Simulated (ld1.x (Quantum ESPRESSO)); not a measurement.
Debugging a pseudopotential input (protactinium (Pa), ld1.x (Quantum ESPRESSO) 7.5)

Command:

```bash
ld1.x < Pa.in > Pa.out
```

Input:

```
&input
   title='Pa', zed=91., rel=1, dft='PZ', iswitch=3,
   config='[Rn] 5f2 6d1 7s1.75 7p0',
   nld=4, rlderiv=3.35, eminld=-5.0, emaxld=5.0, deld=0.02
 /
 &inputp
   pseudotype=2, zval=1.0, tm=.false., lloc=0,
   nlcc=.false.,
   file_pseudopw='Pa.UPF', file_wfcaegen='ae.wfc', file_wfcncgen='nc.wfc', file_beta='beta', file_chi='chi'
 /
4
6P  2  1   6.00   0.00  3.10  3.10  0.0
6D  3  2   1.00   0.00  2.75  2.75  0.0
5F  4  3   2.00   0.00  1.45  1.45  0.0
6S  1  0   2.00   0.00  2.65  2.65  0.0
 &test
   configts(1)='5f2 6s2 6p6 6d1 7s1.75 7p0'
 /
```

This is an input that runs to its end, with one change: valence charge typed as zval=1.0. The unchanged file is no sound one. A Bessel basis up to 400 Ry misses an occupied level by 0.53 Ry, so cutoffs and ghosts were not judged. The potential misses its own reference levels by up to 4.0 eV, so it is not fit for use.

Problem. How does the run end?

Solution. The program refuses the input: "ld1_readin: supplied (  1.00) and calculated ( 13.00) valence charge do not match".

```
Program LD1 v.7.5

 %%%%%%%%%%%%%%%%%%%%%%%%%%%%%%%%%%%%%%%%%%%%%%%%%%%%%%%%%%%%%%%%%%%%%%%%%%%%%%
     Error in routine ld1_readin (1):
     supplied (  1.00) and calculated ( 13.00) valence charge do not match
 %%%%%%%%%%%%%%%%%%%%%%%%%%%%%%%%%%%%%%%%%%%%%%%%%%%%%%%%%%%%%%%%%%%%%%%%%%%%%%

     stopping ...
```
